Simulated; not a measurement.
Task: Name a neutral molecule of C, N, O, Si and H with LUMO energy (B3LYP/def2-TZVPP) between 0.00 and 0.30 eV and HOMO energy (ωB97M-V/def2-TZVPP) between -9.35 and -9.05 eV (PBE0-D4/def2-TZVP geometry).

Result: `NCCO[SiH3]` (0.07 eV, -9.34 eV); `C1CO[SiH2]N1` (0.22 eV, -9.26 eV); `COC(N)[SiH3]` (0.29 eV, -9.34 eV); `CN([SiH3])CO` (0.20 eV, -9.13 eV); `OCCN[SiH3]` (0.19 eV, -9.12 eV); `N[Si]1(O)CO1` (0.13 eV, -9.34 eV). Other molecules can fit too; these were computed, each in one conformer that needn't be the lowest.

B3LYP here is the variant with VWN-RPA as its local correlation; programs differ in this.

Wall-clock times of runs on species here: PBE0-D4/def2-TZVP vibrational analysis (5 runs), 1.9 to 3.8 min each. They ran on 4 threads of various AMD EPYC, Arm Neoverse and Intel Xeon processors. Shared hosts; development build.
